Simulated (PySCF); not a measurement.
H4F2Ga2, charge -1, doublet, at a GFN2-xTB geometry of the parent state (such geometries of metal compounds can be far from the true shape) (a state made from the parent by changing its charge; the spin is typed, not shown lowest) (a gas-phase anion, which may not be bound at this level); DF-SVWN5/6-31G* (PySCF).

Input for PySCF:
```python
from pyscf import gto, scf, dft

mol = gto.Mole()
mol.atom = '''
    Ga    1.56446201    0.01320108    0.00068489
    Ga   -1.56446201   -0.01320108   -0.00068489
    F    -0.01047728    1.24119614    0.00902794
    H     2.15845771    0.00795785    1.41089961
    H     2.15951905    0.02847765   -1.40900930
    F     0.01047728   -1.24119614   -0.00902794
    H    -2.15951905   -0.02847765    1.40900930
    H    -2.15845771   -0.00795785   -1.41089961
'''
mol.basis = '6-31g*'
mol.charge = -1
mol.spin = 1
mol.verbose = 5
mol.build()

mf = dft.ROKS(mol)
mf.xc = 'lda,vwn'
mf = mf.density_fit(auxbasis='def2-universal-jkfit')
mf.kernel()
mf.analyze()
```

The log (banner, timings and long lists left out):

```
PySCF version 2.14.0

[INPUT] verbose = 5
[INPUT] max_memory = 4000
[INPUT] num. atoms = 8
[INPUT] num. electrons = 85
[INPUT] charge = -1
[INPUT] spin (= nelec alpha-beta = 2S) = 1
[INPUT] symmetry False subgroup None
[INPUT] Mole.unit = angstrom
[INPUT] Symbol           X                Y                Z      unit          X                Y                Z       unit  Magmom
[...]
[INPUT] ---------------- BASIS SET ----------------
[INPUT] l, kappa, [nprim/nctr], expnt,             c_1 c_2 ...
[INPUT] Ga
[...]
                                13256.06          0.01331136
                                3019.649          0.06571709
                                851.4222          0.2287932
                                272.9997          0.4781507
                                93.42593          0.3549154
[...]
                                447.4374          0.0309057
                                145.1401          0.1264173
                                54.84977          -0.01429714
                                22.44351          -0.6132855
                                9.286622          -0.4703598
[...]
                                27.57856          0.06117037
                                11.71717          0.2575692
                                5.054113          -0.2150754
                                2.172525          -0.7213703
                                0.904184          -0.2785244
[...]
                                0.328722          -0.2497645
                                0.130552          -0.8749447
[...]
                                447.4374          0.03066136
                                145.1401          0.1344509
                                54.84977          0.3470761
                                22.44351          0.4635435
                                9.286622          0.2039435
[...]
                                27.57856          -0.02938902
                                11.71717          0.05377307
                                5.054113          0.3764511
                                2.172525          0.4923913
                                0.904184          0.2073613
[...]
                                0.328722          0.3111786
                                0.130552          0.7436549
[...]
                                10.61218          0.39156
                                3.273033          0.695699
[...]
[INPUT] H
[...]
[...]
converged SCF energy = -4043.97933622428
Total Energy =                       -4043.979336224282633
[...]
2 F 3px          0.02290   0.00071   0.05541  -0.00027  -0.00682
2 F 3py          0.00019  -0.08464   0.00047   0.03214  -0.00006
2 F 3pz          0.00001  -0.00062   0.00002   0.00023  -0.00000
2 F 3dxy         0.05443  -0.00005  -0.16328   0.00118   0.02485
2 F 3dyz         0.00003   0.00165  -0.00008  -0.00088   0.00001
2 F 3dz^2        0.00000  -0.12912  -0.00000   0.02904   0.00000
2 F 3dxz         0.00040   0.00008  -0.00119   0.00002   0.00018
2 F 3dx2-y2     -0.00092  -0.00295   0.00276   0.07007  -0.00042
3 H 1s           0.00640  -0.00000   0.00000  -0.00443   0.00361
3 H 2s          -0.02251   0.00000  -0.00000   0.00578  -0.00372
4 H 1s           0.00640  -0.00000   0.00000  -0.00443   0.00361
4 H 2s          -0.02251   0.00000  -0.00000   0.00578  -0.00372
5 F 1s          -0.00000  -0.00033  -0.00000  -0.00064  -0.00000
5 F 2s           0.00000   0.00061   0.00000   0.00415   0.00000
5 F 3s          -0.00000  -0.00329   0.00000  -0.12703   0.00000
5 F 2px         -0.00087   0.00003  -0.00342  -0.00003  -0.00078
5 F 2py         -0.00001  -0.00360  -0.00003   0.00327  -0.00001
5 F 2pz         -0.00000  -0.00003  -0.00000   0.00002  -0.00000
5 F 3px          0.02290   0.00071  -0.05541   0.00027  -0.00682
5 F 3py          0.00019  -0.08464  -0.00047  -0.03214  -0.00006
5 F 3pz          0.00001  -0.00062  -0.00002  -0.00023  -0.00000
5 F 3dxy        -0.05443   0.00005  -0.16328   0.00118  -0.02485
5 F 3dyz        -0.00003  -0.00165  -0.00008  -0.00088  -0.00001
5 F 3dz^2       -0.00000   0.12912  -0.00000   0.02904  -0.00000
5 F 3dxz        -0.00040  -0.00008  -0.00119   0.00002  -0.00018
5 F 3dx2-y2      0.00092   0.00295   0.00276   0.07007   0.00042
6 H 1s          -0.00640   0.00000   0.00000  -0.00443  -0.00361
6 H 2s           0.02251  -0.00000  -0.00000   0.00578   0.00372
7 H 1s          -0.00640   0.00000   0.00000  -0.00443  -0.00361
7 H 2s           0.02251  -0.00000  -0.00000   0.00578   0.00372
 ** Mulliken pop on meta-lowdin orthogonal AOs  **
 ** Mulliken pop  **
 ** Mulliken atomic charges  **
charge of    0Ga =     -0.06225
charge of    1Ga =     -0.06225
charge of    2F =     -0.37217
charge of    3H =     -0.03279
charge of    4H =     -0.03279
charge of    5F =     -0.37217
charge of    6H =     -0.03279
charge of    7H =     -0.03279

WARN: System has nonzero charge -1; the dipole moment is origin-dependent.
Location of origin: [0. 0. 0.]

Dipole moment(X, Y, Z, Debye): -0.00000, -0.00000, -0.00000
```
